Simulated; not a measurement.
Q: Species: Pa. Configuration: [Rn] 5f(up 1.25, down 0.75) 6d(up 0.5, down 0.5) 7s2 (fractional occupations, a model configuration). All-electron calculation, scalar-relativistic Kohn-Sham, r2SCAN, spin-polarised, spherical densities, finite nucleus; meta-GGA in the generalised Kohn-Sham scheme; Fermi nuclear charge, rms radius 5.6995 fm. Program: a radial shooting solver on a logarithmic mesh with Libxc functionals. Some entries of the table are withheld. Estimate them.

orbital,occ.,eigenvalue (hartree),<1/r> (bohr^-1)
1s down,1,-4153.316,120.2
1s up,1,-4153.316,120.2
2s down,1,-774.6761,28.35
2s up,1,-774.6761,28.35
2p down,3,-646.2533,23.82
2p up,3,-646.2532,23.82
3s up,1,-195.3791,10.47
3s down,1,-195.3772,10.47
3p up,3,-159.4914,9.190
3p down,3,-159.4894,9.190
3d up,5,-127.6676,8.528
3d down,5,-127.6661,8.528
4s up,1,-49.72790,4.558
4s down,1,-49.72689,4.558
4p up,3,-37.95507,4.027
4p down,3,-37.95435,4.027
4d up,5,-25.83556,3.635
4d down,5,-25.83473,3.635
4f up,7,-12.94501,3.285
4f down,7,-12.94331,3.285
5s up,1,-10.98857,2.034
5s down,1,-10.98263,2.035
5p up,3,-7.38620,1.761
5p down,3,-7.37751,1.762
5d up,5,-3.49754,1.456
5d down,5,-3.48570,1.457
6s up,1,-1.72508,0.8669
6s down,1,-1.71309,0.8654
6p up,3,-0.85698,0.6930
6p down,3,-0.84800,0.6912
7s up,1,-0.15717,0.2993
7s down,1,-0.15553,0.2970
6d up,0.5,(1),0.3955
5f up,1.25,-0.08199,0.8556
6d down,0.5,(2),0.3911
5f down,0.75,-0.06923,0.8513

A: 
(1) 6d up eigenvalue (hartree): -0.08574
(2) 6d down eigenvalue (hartree): -0.08130

The calculation behind this needed 0.3 s of wall time on one thread (processor not recorded).
